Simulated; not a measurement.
A set of 12 reactions (ligand exchange), with CCSD(T)/CBS values in kJ/mol:

```
                                                                                             reaction      ΔE
                                   `[CH3][Zr]([OH])([OH])[F]` + H–F → `[CH3][Zr]([OH])([F])[F]` + H₂O   -45.9
                                   `C[O][In]([SH])[O][SiH3]` + H–F → `[F][In]([SH])[O][SiH3]` + CH₃OH   -27.9
                                      `[AlH2][SiH](Cl)[AsH2]` + CH₃SH → `CS[AsH2]` + `[AlH2][SiH2]Cl`    22.9
                                             `N[Si](O)([SiH3])Cl` + HCl → `O[Si]([SiH3])(Cl)Cl` + NH₃   -43.1
                                                        `C[B](C)[InH2]` + `SS` → `CB(C)SS` + `[InH3]`   -70.3
                                                            `CC(C)O[Si]O` + NH₃ → `CC(C)O[Si]N` + H₂O    38.4
                                                        `C[Si](N)(N)Cl` + NH₃ → `N[Si](N)(N)Cl` + CH₄   -60.7
                                     `[OH][Zn][NH]B[SiH3]` + `CNC` → `CN(C)B[SiH3]` + `[NH2][Zn][OH]`    -5.9
                                     `[CH3][Hf]([OH])([OH])[F]` + HI → `[OH][Hf]([OH])([F])[I]` + CH₄  -200.1
                                                `NC1=C([SiH2]F)N1` + `NCF` → `FCN[SiH2]F` + `NC1=CN1`    -7.0
`[OH][Ge]([OH])([F])[SiH3]` + `[OH][In]([Cl])[Cl]` → `[SiH3][O][In]([Cl])[Cl]` + `[OH][GeH]([OH])[F]`   -81.7
                                   `F[CH2][GaH][SiH3]` + `[OH][AlH2]` → `[AlH2][O][GaH][SiH3]` + `CF`  -111.8
```

Computed with an electronic-structure code on PBE0-D4/def2-TZVP structures; ΔE is electronic, products minus reactants. CCSD(T)/CBS is the MP2 limit (def2-TZVPP, def2-QZVPP) plus CCSD(T) − MP2 in def2-TZVPP, frozen cores. This one scheme is used for every species. DFT in def2-TZVPP. B3LYP here is the variant with VWN-RPA as its local correlation; programs differ in this. Elements past krypton have def2 core potentials. For As, Ga, Ge, Hf, I, In, Zr outer-core shells are correlated without core-valence functions, which leaves a few kJ/mol of doubt a bond. Scalar relativity is left out up to krypton. One conformer a species, not always the lowest. Close contacts that the SMILES don't draw, and that count in the energies: S···B 2.08 Å in `CB(C)SS`.

Q: Give the mean, mean absolute and largest difference (level minus CCSD(T)/CBS, kJ/mol) for: PBE-D4, r2SCAN-D4, B3LYP-D4, B2PLYP, PBE, PBE0, HF/def2-TZVPP, MP2/def2-TZVPP, SCS-MP2/def2-TZVPP, CCSD/def2-TZVPP, CCSD(T)/def2-TZVPP, HF/def2-QZVPP, HF/CBS(def2), CCSD/CBS(def2). (Estimate.)

A: the program gave:
```json
{"level": "PBE-D4", "mean": "2.7", "mean absolute": "7.3", "largest": "30.4"}
{"level": "r2SCAN-D4", "mean": "-1.1", "mean absolute": "4.9", "largest": "-10.2"}
{"level": "B3LYP-D4", "mean": "-0.3", "mean absolute": "4.0", "largest": "-8.2"}
{"level": "B2PLYP", "mean": "-1.9", "mean absolute": "4.1", "largest": "-11.2"}
{"level": "PBE", "mean": "2.7", "mean absolute": "7.7", "largest": "29.9"}
{"level": "PBE0", "mean": "0.9", "mean absolute": "5.2", "largest": "17.0"}
{"level": "HF/def2-TZVPP", "mean": "-5.4", "mean absolute": "14.9", "largest": "31.4"}
{"level": "MP2/def2-TZVPP", "mean": "-3.2", "mean absolute": "4.9", "largest": "-17.3"}
{"level": "SCS-MP2/def2-TZVPP", "mean": "-3.3", "mean absolute": "4.3", "largest": "-12.0"}
{"level": "CCSD/def2-TZVPP", "mean": "0.1", "mean absolute": "3.1", "largest": "-6.1"}
{"level": "CCSD(T)/def2-TZVPP", "mean": "-0.1", "mean absolute": "1.9", "largest": "-5.4"}
{"level": "HF/def2-QZVPP", "mean": "-6.0", "mean absolute": "15.6", "largest": "33.2"}
{"level": "HF/CBS(def2)", "mean": "-6.1", "mean absolute": "15.6", "largest": "33.5"}
{"level": "CCSD/CBS(def2)", "mean": "0.1", "mean absolute": "2.0", "largest": "9.3"}
```

The largest T1 diagnostic in the set is 0.017, for `[OH][Zn][NH]B[SiH3]` (customary mark 0.02).

CCSD(T)/CBS is a level of theory with its own doubt, and the functionals carry their triple-zeta basis error, so these figures describe this set and don't rank the functionals.

Wall-clock times of runs on species here (2 to 15 atoms): PBE-D4/def2-TZVPP single point (43 runs), 0.2 to 12 s each on 2 to 4 threads, plus one NVIDIA H100 GPU for one of the runs; B3LYP-D4/def2-TZVPP single point (43 runs), 0.25 to 14 s each on 2 to 4 threads, plus one NVIDIA H100 GPU for one of the runs; r2SCAN-D4/def2-TZVPP single point (43 runs), 0.45 to 12 s each on 2 to 4 threads, plus one NVIDIA H100 GPU for one of the runs; MP2/def2-QZVPP single point (29 runs), 3.1 to 57 s each on 2 to 4 threads, plus one NVIDIA H100 GPU for 2 of the runs; PBE0-D4/def2-TZVP relaxation (43 runs), 0.65 s to 1.8 min each on 2 to 4 threads, plus one NVIDIA H100 GPU for 2 of the runs; PBE0-D4/def2-TZVP vibrational analysis (41 runs), 0.8 s to 6.3 min each on 2 to 4 threads, plus one NVIDIA H100 GPU for 2 of the runs. They ran on various AMD EPYC, Arm Neoverse and Intel Xeon processors (where recorded). Some hosts and some GPUs were shared, and the program was a development build.
